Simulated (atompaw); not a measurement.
# LDA (PW92) PAW (atompaw) dataset for Mn, scalar-relativistic all-electron reference.

Input for atompaw 4.2.0.5:

```
Mn 25
LDA-PW scalarrelativistic loggrid 1500 logderivrange -4 5 226
4 4 3 0 0 0
4 0 0
4 1 0
3 2 5
0 0 0
c
c
c
v
c
c
v
v
2
2.55 2.25 1.75 2.00
y
-0.6
n
y
-0.5
n
y
-1.45
n
custom polynom2 7 10 vanderbiltortho besselshape
3 -0.5 vpsmatchnc
2.55
2.55
2.05
2.55
1.90
1.90
PWSCFOUT
UPFDX 0.0125d0 UPFXMIN -7.d0 UPFZMESH 25.d0
END
```

Command:

```bash
atompaw < Mn.input > Mn.log
```

Resulting log (summary file):

```
[... start of the log left out ...]
   Valence                  :     -117.52521530399450

 PAW parameters:
       lmax =            2
         rc =    2.5644966740998760
        irc =         1084
   rc_shape =    2.2652875454899202
    rc_vloc =    1.7529541984473285
    rc_core =    2.0009837288953629
   Vloc: VPS match (norm-conservation) with l= 3;e=  -5.0000E-01
   Projector type: improved polynomial pseudization + Vanderbilt ortho.
   Bessel compensation charge shape zeroed at   2.2653E+00

 Number of basis functions     6
 No.   n  nodes  l      Energy         Cp coeff         Occ
  1    4    3    0   -0.1438950E+01  0.8792494E+02  0.0000000E+00
  2  999    4    0   -0.6000000E+00  0.9564484E+01  0.0000000E+00
  3    4    2    1   -0.1021828E+01  0.4920684E+03  0.0000000E+00
  4  999    3    1   -0.5000000E+00  0.5766790E+02  0.0000000E+00
  5    3    0    2   -0.1809658E+01 -0.8852347E+02  0.5000000E+01
  6  999    1    2   -0.1450000E+01 -0.1494212E+02  0.0000000E+00

 Eigenvalues of overlap operator (in the basis of projectors):
    1       -4.31288915E+00
    2        2.51533396E-01
    3        8.10831351E-01
    4        1.57118584E+02
    5        1.19661376E+04
    6        8.05664259E+05

The overlap operator has at least one negative eigenvalue!
It might be not positive definite...
Program is stopping.
This probably means that your projectors are too similar
or that your PAW basis is incomplete.
Advice: try to change your input parameters (f.i. : reference energies).
```

The run stopped because the overlap operator built from these waves and projectors is not positive definite.

The run took about 1.1 s on one core of a shared server CPU.
